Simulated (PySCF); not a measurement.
Job file and geometry (Å, from GFN2-xTB) of an NMR shielding run on `FC[CH2][GeH3]`, C₂H₇FGe, GIAO PBE0/pcSseg-1 NMR shielding, non-relativistic, gas phase (PySCF 2.14.0, density-fitted response routines); density fitting, a coarse starting grid and PySCF grid level 2 are the driver's defaults:

```
$ OMP_NUM_THREADS=1 python probes_run.py task.json out

{"job": {"kind": "nmr", "xc": "PBE0", "basis": "pcSseg-1"}, "charge": 0, "multiplicity": 1}
F     -0.933117     1.575332     0.202677
C     -1.355720     0.259981     0.256940
C     -0.328507    -0.605805    -0.441378
Ge     1.475661     0.060954     0.031957
H     -2.345758     0.227561    -0.208627
H     -1.433216     0.012357     1.319797
H     -0.461692    -0.548523    -1.522118
H     -0.468492    -1.645325    -0.148656
H      1.579247     0.242723     1.510214
H      2.511359    -0.933858    -0.390253
H      1.765660     1.357272    -0.636516
```

Q: What does the program print?

A: 
```
coarse grid: 40384 points
cycle   1  E = -2256.4858177547  dE = -4.689e-01  |g| = 9.380e-01  |ddm| = 2.857e+00
cycle   2  E = -2256.4502331662  dE =  3.558e-02  |g| = 1.010e+00  |ddm| = 9.436e-01
cycle   3  E = -2256.5549724850  dE = -1.047e-01  |g| = 1.158e-01  |ddm| = 5.993e-01
cycle   4  E = -2256.5566083441  dE = -1.636e-03  |g| = 4.876e-02  |ddm| = 7.846e-02
cycle   5  E = -2256.5568944340  dE = -2.861e-04  |g| = 5.019e-03  |ddm| = 2.955e-02
cycle   6  E = -2256.5568994315  dE = -4.997e-06  |g| = 1.601e-03  |ddm| = 5.407e-03
final grid: 84664 points
cycle   7  E = -2256.5568620353  dE =  3.718e-07  |g| = 2.025e-03  |ddm| = 2.951e-03
cycle   8  E = -2256.5568612950  dE =  7.403e-07  |g| = 2.656e-03  |ddm| = 3.685e-03
cycle   9  E = -2256.5568630708  dE = -1.776e-06  |g| = 1.856e-04  |ddm| = 2.093e-03
cycle  10  E = -2256.5568630749  dE = -4.068e-09  |g| = 1.976e-05  |ddm| = 1.016e-04
cycle  11  E = -2256.5568630750  dE = -5.912e-11  |g| = 2.352e-06  |ddm| = 1.465e-05
converged SCF energy = -2256.5568630750

GIAO shielding tensors (ppm)
atom      isotropic    diamagn.    paramagn.     s11        s22        s33       span
  0 F      400.460     475.669     -75.208    351.082    384.215    466.084    115.002
  1 C      101.848     241.502    -139.654     63.616     85.736    156.193     92.577
  2 C      170.713     251.866     -81.153    147.828    173.647    190.665     42.837
  3 Ge    1576.044    2755.232   -1179.188   1510.367   1549.517   1668.249    157.882
  4 H       26.551      27.935      -1.385     21.860     26.241     31.550      9.690
  5 H       27.082      29.138      -2.056     22.551     26.575     32.120      9.570
  6 H       29.946      30.794      -0.849     25.423     27.798     36.616     11.193
  7 H       30.680      30.762      -0.082     25.841     28.130     38.069     12.228
  8 H       28.211      29.234      -1.023     21.777     23.159     39.697     17.921
  9 H       28.264      28.973      -0.709     21.810     22.663     40.319     18.509
 10 H       28.057      29.196      -1.139     21.142     23.494     39.535     18.393
```

Relativistic effects, spin–orbit coupling among them, are left out; they matter for Ge and for the light atoms bonded to it.

Size and cost of the density-fitted run: 127 basis functions, 13 s wall time on 1 thread of an Arm Neoverse V1, shared host; peak memory 0.63 GiB.
